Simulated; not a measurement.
`F[SiH][SiH](F)F` radical. The species carries charge 0 and has multiplicity 2.

Z-matrix (Å, degrees):
```
Si
Si 1 2.348
F 1 1.589 2 108.5
F 1 1.591 2 106.1 3 -115.7
H 1 1.481 2 118.9 3 122.5
F 2 1.607 1 110.0 3 -68.1
H 2 1.491 1 113.5 3 171.5
```

Task: What are the harmonic wavenumbers in cm⁻¹ at PBE0-D4/def2-TZVP (finite differences of forces, unscaled)? (Estimate.)

Result: the program gave: 46, 106, 202, 211, 322, 433, 526, 769, 796, 816, 858, 890, 950, 2193, 2234.

Task: Is this a minimum?

Result: Yes, all 15 modes are real.

Task: Give the ideal-gas thermochemistry at 298.15 K and 1 bar (rigid rotor, harmonic oscillator; point group C1, symmetry number 1).

Result: Zero-point energy 67.9 kJ/mol; H(298) − E = 88.2 kJ/mol; entropy 357.1 J/(mol·K), of which translation 168.1, rotation 115.2, vibration 68.1, electronic 5.8; G(298) − E = -18.3 kJ/mol. Modes under 100 cm⁻¹ are hindered rotations or soft bends, so the harmonic entropy is rough.

Task: Rotational constants (cm⁻¹)?

Result: 0.1842, 0.05858, 0.04802.

Wall-clock times of runs on this molecule (7 atoms): PBE0-D4/def2-TZVP relaxation, 26 s; PBE0-D4/def2-TZVP vibrational analysis, 86 s. They ran on 4 threads of Arm Neoverse V1. The hosts were shared with other jobs. The program was a development build.
